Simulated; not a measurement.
All-electron atom: Pu23+ in [Xe] 4f14 5d3 (the NIST ground configuration). Calculated with a radial shooting solver on a logarithmic mesh with Libxc functionals: non-relativistic Kohn-Sham, TPSS, spin-polarised, spherical densities, point nucleus; open shells are filled with parallel spins first (spin-orbit coupling, left out, can overturn this in heavy ions); meta-GGA in the generalised Kohn-Sham scheme; relativity is left out, which matters for an element this heavy.

X-ray form factor f0, the Fourier transform of the density (f0(0) = 71):

| sin(theta)/lambda (1/angstrom) | f0 (electrons) |
|---|---|
| 0.05 | 70.798 |
| 0.1 | 70.200 |
| 0.15 | 69.226 |
| 0.2 | 67.907 |
| 0.25 | 66.288 |
| 0.3 | 64.417 |
| 0.4 | 60.135 |
| 0.5 | 55.489 |
| 0.6 | 50.844 |
| 0.8 | 42.467 |
| 1 | 35.747 |
| 1.25 | 29.218 |
| 1.5 | 24.079 |
| 2 | 17.146 |

The calculation behind this took 0.2 s (wall time) on one thread (processor not recorded).
